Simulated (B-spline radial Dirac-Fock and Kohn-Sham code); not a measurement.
# Ionisation of each subshell: Th⁸⁰⁺

System: thorium as Th⁸⁰⁺, configuration 1s2 2s2 2p6; nuclear rms radius 5.7848 fm (A = 232).

Input file task.json (cfg lists n, l and occupation; rrms is the nuclear radius in fm):

```json
{"items": [{
  "Z": 90,
  "q": 80,
  "cfg": [[1, 0, 2], [2, 0, 2], [2, 1, 6]],
  "A": 232,
  "rrms": 5.7848,
  "do": ["binding"]
}]}
```

Run with: `python xray_run.py task.json out`

These are calculated numbers from a radial B-spline solver; the model is Dirac-Fock energy differences between relaxed states, corrected for Breit and QED terms. Correlation and solid-state effects are left out. Energies are counted from the vacuum level.

All terms are in eV, carry their sign (relaxation lowers the binding energy) and add up to the binding energy; ⟨r⟩ is the mean radius of the orbital in the initial state.

| subshell | −ε (Koopmans) | relaxation | Gaunt | retardation | self-energy | vacuum polarisation | binding energy | ⟨r⟩ (bohr) |
| --- | --- | --- | --- | --- | --- | --- | --- | --- |
| K (1s) | 118660.9 | -27.48 | -461.68 | 39.36 | -314.39 | 75.92 | 117972.6 | 0.014 |
| L1 (2s) | 28328.8 | -3.11 | -53.54 | 3.31 | -52.79 | 12.17 | 28234.9 | 0.058 |
| L2 (2p1/2) | 27670.2 | -5.32 | -93.48 | 7.82 | -5.14 | 1.47 | 27575.5 | 0.047 |
| L3 (2p3/2) | 24116.8 | -3.13 | -57.00 | 13.62 | -5.82 | -0.20 | 24064.2 | 0.056 |

For the deepest level, K (1s), the Breit terms make up -0.358 % of the binding energy, QED -0.202 % and orbital relaxation -0.023 %.

Going to the tabulated ground configuration of the next ion removes an electron from L3 (2p3/2), computed at 24064.2 eV. NIST lists 24060 ± 150 eV as the ionisation energy of this species (theoretical), -4.24 eV from the computed value, within the stated uncertainty.
